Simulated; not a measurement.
Start from `FCC1CC1` and change one atom or group to get `[CH3][AlH][CH]1CC1`.

PBE0-D4/def2-TZVP geometries, multiplicity 1. Each molecule was computed in one conformer, which needn't be the lowest.

```tsv
property	`FCC1CC1`
LUMO energy (ωB97M-V/def2-TZVPP) / eV	3.00
HOMO–LUMO gap (ωB97M-V/def2-TZVPP) / eV	13.77
size of the dipole moment (PBE/def2-TZVPP) / D	1.80
HOMO–LUMO gap (B3LYP/def2-TZVPP) / eV	9.43
HOMO energy (PBE/def2-TZVPP) / eV	-7.11
HOMO energy (B3LYP/def2-TZVPP) / eV	-8.25
```

Give the same properties after the change, and the shifts. (Estimate.)

The program gave:
```
                                      property  `[CH3][AlH][CH]1CC1`  shift
         LUMO energy (ωB97M-V/def2-TZVPP) / eV                  0.72  -2.28
       HOMO–LUMO gap (ωB97M-V/def2-TZVPP) / eV                 10.38  -3.39
size of the dipole moment (PBE/def2-TZVPP) / D                  0.77  -1.03
         HOMO–LUMO gap (B3LYP/def2-TZVPP) / eV                  6.19  -3.24
             HOMO energy (PBE/def2-TZVPP) / eV                 -6.20   0.91
           HOMO energy (B3LYP/def2-TZVPP) / eV                 -7.22   1.03
```

With PBE0 the HOMO rises by 1.03 eV and the LUMO falls by 2.33 eV, so the gap narrows by about 3.36 eV. PBE moves the HOMO by 0.91 eV and ωB97M-V by 1.11 eV. Dipoles are sizes alone; their direction can turn.

B3LYP here is the variant with VWN-RPA as its local correlation; programs differ in this.

Positive LUMOs are unbound, so they and the gaps depend on the basis.

Wall times of runs on species here (12 to 14 atoms): PBE0-D4/def2-TZVPP single point (2 runs), 2.6 to 3.8 s each; B97M-V/def2-TZVPP single point, 8.5 s; wB97M-V/def2-TZVPP single point (2 runs), 9.5 to 15 s each; PBE0-D4/def2-TZVP relaxation (2 runs), 20 to 80 s each; PBE0-D4/def2-TZVP vibrational analysis, 2.2 min. They ran on 4 threads of Arm Neoverse V1 (where recorded). Some hosts were shared, and the program was a development build.
